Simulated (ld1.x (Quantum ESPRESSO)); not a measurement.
## What the settings do to the RRKJ potential of Pa (Z = 91)

Base potential:

```
Element                 : Pa
Generator               : ld1.x (Quantum ESPRESSO) 7.5
Type                    : norm-conserving RRKJ (Kleinman–Bylander form)
Functional              : PBE
Relativity              : scalar-relativistic
Frozen core             : [Rn]
Valence charge          : 5
Reference configuration : 5f2 6d1 7s2 7p0
Partial waves           : 7p (bound, empty): rc 4.00 bohr; 6d (bound): rc 3.95 bohr; 5f (bound): rc 1.95 bohr; 7s (bound): rc 2.80 bohr
Local potential         : the s channel
Core correction         : Bessel-smoothed model core, default radius (core density twice the valence density)
```

All-electron outer shells of the reference configuration (PBE, scalar-relativistic, ld1.x):

```json
{"shell": "6s", "level (eV)": "-45.67", "outermost node (bohr)": "0.80", "outermost maximum (bohr)": "1.39"}
{"shell": "6p", "level (eV)": "-22.40", "outermost node (bohr)": "0.91", "outermost maximum (bohr)": "1.65"}
{"shell": "7s", "level (eV)": "-4.16", "outermost node (bohr)": "1.79", "outermost maximum (bohr)": "3.54"}
{"shell": "6d", "level (eV)": "-2.37", "outermost node (bohr)": "1.10", "outermost maximum (bohr)": "2.46"}
{"shell": "5f", "level (eV)": "-2.35", "outermost node (bohr)": "0.45", "outermost maximum (bohr)": "1.11"}
{"shell": "7p", "level (eV)": "-1.16", "outermost node (bohr)": "2.27", "outermost maximum (bohr)": "5.02"}
```

Cutoffs, loose and tight: the cutoffs (Ry, on a coarse ladder) from which the occupation-weighted sum of valence levels, in a spherical-Bessel basis at the reference potential, stays within 10 and 1 mRy of its value at 400 Ry. They do not see the model core or the augmentation charge, which bear on the density cutoff. Test errors are all-electron minus pseudo excitation energies from the reference, over the configurations 5f2 6d1 7s1 7p0; 5f2 6d1 7s0 7p0; 5f2 6d0 7s0 7p0; 5f2 6d0 7s2 7p1; 5f2 6d2 7s1 7p0; 5f2 6d1 7s0 7p1; 5f2 6d1 7s0 7p2. A dash means not determined; rows that change the core or the reference have their own tests.

| change | outcome | cutoff, loose | cutoff, tight | bound ghosts | largest test error (meV) |
| --- | --- | --- | --- | --- | --- |
| base | generated | 50 Ry | 60 Ry | none | -315 |
| wave 5f (bound): rc 1.95 bohr becomes 5f (bound): rc 1.32 bohr | generated | 90 Ry | 100 Ry | none | -315 |
| wave 5f (bound): rc 1.95 bohr becomes 5f (bound): rc 1.50 bohr | generated | 80 Ry | 90 Ry | none | -315 |
| wave 5f (bound): rc 1.95 bohr becomes 5f (bound): rc 1.68 bohr | generated | 70 Ry | 80 Ry | none | -315 |
| wave 5f (bound): rc 1.95 bohr becomes 5f (bound): rc 1.84 bohr | generated | 55 Ry | 70 Ry | none | -315 |
| wave 5f (bound): rc 1.95 bohr becomes 5f (bound): rc 2.18 bohr | generated | 45 Ry | 50 Ry | none | -315 |
| wave 5f (bound): rc 1.95 bohr becomes 5f (bound): rc 2.38 bohr | generated | 35 Ry | 50 Ry | none | -317 |
| wave 5f (bound): rc 1.95 bohr becomes 5f (bound): rc 2.60 bohr | generated | 30 Ry | 45 Ry | none | -322 |
| wave 5f (bound): rc 1.95 bohr becomes 5f (bound): rc 2.90 bohr | generated | 25 Ry | 35 Ry | none | -334 |

Problem. What comes out with this change to the base: wave 5f (bound): rc 1.95 bohr becomes 5f (bound): rc 2.74 bohr?

Solution. outcome: generated; cutoff, loose: 30 Ry; cutoff, tight: 40 Ry; bound ghosts: none; largest test error (meV): -327.

Problem. What comes out with this change to the base: wave 5f (bound): rc 1.95 bohr becomes 5f (bound): rc 2.04 bohr?

Solution. outcome: generated; cutoff, loose: 45 Ry; cutoff, tight: 55 Ry; bound ghosts: none; largest test error (meV): -315.

Reading the sweep of the f radius (base included, trends over the rows without a ghost): The loose cutoff falls from 90 Ry at 1.32 to 25 Ry at 2.9 bohr. A larger radius leaves more room for a smooth pseudo-wave, so fewer plane waves are needed; a smaller one forces it to follow the all-electron wave where it bends sharply. The median size of the test errors (rows with all tests solved) stays near 38.2 meV.

Cost: 11 timed runs behind this needed 3.3 to 3.8 s of wall time each (median 3.4 s), on one thread (processor not recorded).
